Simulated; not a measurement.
A run for the program: U-wB97X-V/def2-TZVPP on H5InO2 (SMILES O.[OH][InH2]), a point of a bond scan (R = 1.923 Å). Elements past Kr take the def2 small-core potentials; no spin–orbit coupling.

Input:
```yaml
crystal:
  periodic: [false, false, false]
  atoms:
    - {symbol: In, position_ang: [0.42006639, -0.21888565, -0.13916988]}
    - {symbol: H, position_ang: [0.74273881, -1.68269452, 0.69630060]}
    - {symbol: H, position_ang: [1.37729495, 0.96604287, -0.92664450]}
    - {symbol: O, position_ang: [-1.56394643, -0.04575380, -0.71796469]}
    - {symbol: H, position_ang: [-2.58198171, -1.67661964, -0.68534491]}
    - {symbol: O, position_ang: [-0.75308330, 1.19359115, 1.41674237]}
    - {symbol: H, position_ang: [-1.48613523, 0.97470990, 0.78551199]}
    - {symbol: H, position_ang: [-0.60795005, 2.14582664, 1.37558918]}
basis:
  gaussian:
    orbitals: def2-TZVPP
hamiltonian:
  xc: {name: wB97X-V}
magnetization: {spin_polarized: true, initial_magnetization: 0}
```

The head of its log:

```
WARN dft: RAYON_NUM_THREADS=1 ignored (pool sized by the plan → 1); use --threads N
Functional definition: wB97X-V
integrals: 0.12 GiB planned
1049 factors; their error is unknown
integrals: 0.15 GiB planned
246 factors; integrals over basis functions are off by at most 2.8e-5 eV
mean field: 1.35 GiB planned
mean field evaluation 1: about -9333.1548 eV, gradient 5.3e1 eV
mean field evaluation 2: about -9299.6769 eV, gradient 9.9e1 eV
```

Question: What total energy does the run end on?

Answer: -343.4303 hartree. Its determinant has ⟨S²⟩ = 0.63, a mixture of spin states.
